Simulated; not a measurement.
**Molecular dynamics of FHISi, charge +1**

The input (input.yaml):

```yaml
crystal:
  periodic: [false, false, false]
  atoms:
    - { symbol: F, position_ang: [-1.287759, -0.302496, 0.966663] }
    - { symbol: Si, position_ang: [-0.132964, 0.075238, -0.065997] }
    - { symbol: I, position_ang: [2.026018, -0.691915, 0.296182] }
    - { symbol: H, position_ang: [-0.605305, 0.919172, -1.196849] }
total_charge: 1
basis:
  gaussian: { orbitals: def2-SVP }
hamiltonian:
  xc: pbe
  dispersion: d4
md:
  timestep: 2.0
  n_steps: 100
  ensemble: nvt_langevin
  temperature: 500.0
  initial_velocities: maxwell_boltzmann
  seed: 606175
  friction: 0.02
scf:
  lower_state_search: "off"
```

Command:

```bash
$ dft run input.yaml --threads 1 --pin off --max-ram 2048MiB --backend cpu --events-out ev --progress --plain --runs-dir out
```

It starts from a relaxed structure.

Output, in part (step lines, the closing report, with atoms numbered from 0):

```
md step     0: t =     0.00 fs  T =   375.0 K  F+E_penalty+E_count = -18693.37063729 eV  E_kin = 0.193890 eV  (16 SCF iters)
[... lines left out ...]
Total energy: -18693.20919664 eV, -686.9627672644 hartree
Atom 0 at    -1.187721    -0.472428     0.309974 Å, force     1.552620     1.444534    -1.082166 eV/Å
Atom 1 at     0.104652     0.334501    -0.372930 Å, force    -0.967700    -2.286105     1.481878 eV/Å
Atom 2 at     2.141890    -0.740196     0.082265 Å, force    -0.271095     0.319156    -0.123043 eV/Å
Atom 3 at    -0.103723     1.494481    -1.228996 Å, force    -0.313825     0.522416    -0.276669 eV/Å
Dipole moment:    -0.376102     0.638254    -0.368040 e Å
```

The steps, from the saved trajectory:

| time (fs) | T (K) | potential energy less start (eV) |
| --- | --- | --- |
| 0.0 | 375 | 0.000 |
| 6.0 | 250 | 0.039 |
| 12.0 | 190 | 0.048 |
| 18.0 | 239 | 0.027 |
| 24.0 | 150 | 0.065 |
| 30.0 | 277 | 0.095 |
| 36.0 | 330 | 0.041 |
| 42.0 | 287 | 0.050 |
| 48.0 | 253 | 0.058 |
| 54.0 | 482 | 0.034 |
| 60.0 | 434 | 0.099 |
| 66.0 | 321 | 0.162 |
| 72.0 | 755 | 0.082 |
| 78.0 | 464 | 0.144 |
| 84.0 | 639 | 0.120 |
| 90.0 | 540 | 0.077 |
| 96.0 | 419 | 0.077 |
| 102.0 | 449 | 0.095 |
| 108.0 | 267 | 0.122 |
| 114.0 | 362 | 0.157 |
| 120.0 | 374 | 0.067 |
| 126.0 | 508 | 0.139 |
| 132.0 | 493 | 0.157 |
| 138.0 | 819 | 0.058 |
| 144.0 | 726 | 0.162 |
| 150.0 | 565 | 0.108 |
| 156.0 | 854 | 0.025 |
| 162.0 | 818 | 0.147 |
| 168.0 | 562 | 0.155 |
| 174.0 | 562 | 0.063 |
| 180.0 | 648 | 0.109 |
| 186.0 | 831 | 0.045 |
| 192.0 | 396 | 0.111 |
| 198.0 | 265 | 0.179 |

All steps were run. The mean temperature of the second half is 14 % above the set value. A step of 2 fs is long for free X–H stretches (periods near 10 fs) and can bias their spread and the temperature. A run of 0.2 ps of so small a system gives no equilibrium averages. Limits of this set-up: the dipole of an ion depends on the origin.

The same pairs are bonded in the first frame and the last. Pairs count as bonded within 1.25 times the sum of covalent radii (0.12 Å more for H–H).

Last frame:

```xyz
4
Properties=species:S:1:pos:R:3
F -1.188 -0.472 0.310
Si 0.105 0.335 -0.373
I 2.142 -0.740 0.082
H -0.104 1.494 -1.229
```

Time of the run: 91 s on 1 CPU thread of a shared host.
